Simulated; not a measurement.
A set of 12 reactions (isomerisation), with CCSD(T)/CBS values in kJ/mol:

```tsv
reaction	ΔE
`BCS[SiH2]C` → `B[Si](C)(C)S`	-53.6
`C/C=C/CO` → `CCC(C)=O`	-75.2
`F[SiH]1[CH2][GaH][NH]1` → `N=[CH][Ga]([F])[SiH3]`	295.2
`N=C1OC1([SiH3])Cl` → `C[SiH](Cl)N=C=O`	-509.6
`C=C(Cl)[SiH2]C` → `C[Si]1(Cl)CC1`	-113.7
`[CH2][SiH](C)O`• → `CC[SiH]O`•	18.2
`C=[C]1[S][Al]1[CH3]` → `S[CH2][Al]1[CH]=[CH]1`	171.8
`C/N=[C]1/[SiH2][GaH]1` → `C#[C][Ga]([NH2])[SiH3]`	-200.0
`CC(C)[NH][Ti]([OH])([OH])[OH]` → `C[O][Ti]([NH2])([O]C)[O]C`	127.9
`CC[CH2][AlH][CH3]` → `CC(C)[CH2][AlH2]`	37.3
`N=C[Si](N)(O)F` → `N[SiH](F)/N=C/O`	55.4
`C#COCC` → `CC#COC`	1.2
```

Computed with an electronic-structure code on PBE0-D4/def2-TZVP structures; ΔE is electronic, products minus reactants. CBS: MP2 limit from def2 TZ/QZ plus the TZ coupled-cluster correction, frozen cores. Double bonds are as drawn, so ΔE can hold a change between cis and trans. DFT in def2-TZVPP. B3LYP here is the variant with VWN-RPA as its local correlation; programs differ in this. Open shells (•) are unrestricted, without spin–orbit coupling. For Ga, Ti outer-core shells are correlated without core-valence functions, which leaves a few kJ/mol of doubt a bond. Scalar relativity is left out up to krypton. One conformer a species, not always the lowest. Close contacts that the SMILES don't draw, and that count in the energies: S···B 2.08 Å in `B[Si](C)(C)S`; Al···S 2.69 Å in `S[CH2][Al]1[CH]=[CH]1`.

Question: Give the mean, mean absolute and largest difference (level minus CCSD(T)/CBS, kJ/mol) for: PBE0-D4, B3LYP-D4, ωB97M-V, PBE, r2SCAN, PBE0, HF/def2-TZVPP, CCSD/def2-TZVPP, CCSD(T)/def2-TZVPP, HF/def2-QZVPP, MP2/def2-QZVPP, SCS-MP2/def2-QZVPP, HF/CBS(def2), CCSD/CBS(def2). (Estimate.)

Answer: The calculation gave: 
| level | mean | mean absolute | largest |
| --- | --- | --- | --- |
| PBE0-D4 | -2.5 | 13.0 | 49.3 |
| B3LYP-D4 | -2.8 | 11.7 | -30.8 |
| ωB97M-V | -2.1 | 5.1 | 12.9 |
| PBE | -3.0 | 21.4 | 70.1 |
| r2SCAN | -2.0 | 11.9 | 44.6 |
| PBE0 | -3.3 | 13.6 | 47.3 |
| HF/def2-TZVPP | -8.6 | 25.4 | 59.7 |
| CCSD/def2-TZVPP | -2.9 | 4.6 | -10.8 |
| CCSD(T)/def2-TZVPP | -2.0 | 3.5 | -12.0 |
| HF/def2-QZVPP | -8.6 | 25.5 | 61.0 |
| MP2/def2-QZVPP | -1.9 | 8.3 | 23.8 |
| SCS-MP2/def2-QZVPP | -2.6 | 4.9 | -15.3 |
| HF/CBS(def2) | -8.6 | 25.6 | 61.2 |
| CCSD/CBS(def2) | -0.9 | 3.4 | -12.6 |

The largest T1 diagnostic in the set is 0.022, for `C[O][Ti]([NH2])([O]C)[O]C` (customary mark 0.02).

CCSD(T)/CBS is a level of theory with its own doubt, and the functionals carry their triple-zeta basis error, so these figures describe this set and don't rank the functionals.

Wall times of runs on species here (10 to 19 atoms): PBE0-D4/def2-TZVPP single point (24 runs), 1.9 to 12 s each on 2 to 4 threads, plus one NVIDIA H100 GPU for 2 of the runs; B97M-V/def2-TZVPP single point (20 runs), 4 to 19 s each on 2 to 4 threads, plus one NVIDIA H100 GPU for 2 of the runs; PBE0-D4/def2-TZVP relaxation (24 runs), 13 s to 2.6 min each on 2 to 4 threads, plus one NVIDIA H100 GPU for 3 of the runs; CCSD(T)/def2-TZVPP single point (24 runs), 3.7 s to 27 min each on 2 to 4 threads, plus one NVIDIA H100 GPU for 3 of the runs. They ran on various AMD EPYC, Arm Neoverse and Intel Xeon processors (where recorded). Some hosts and some GPUs were shared, so the times are rough. The program was a development build.
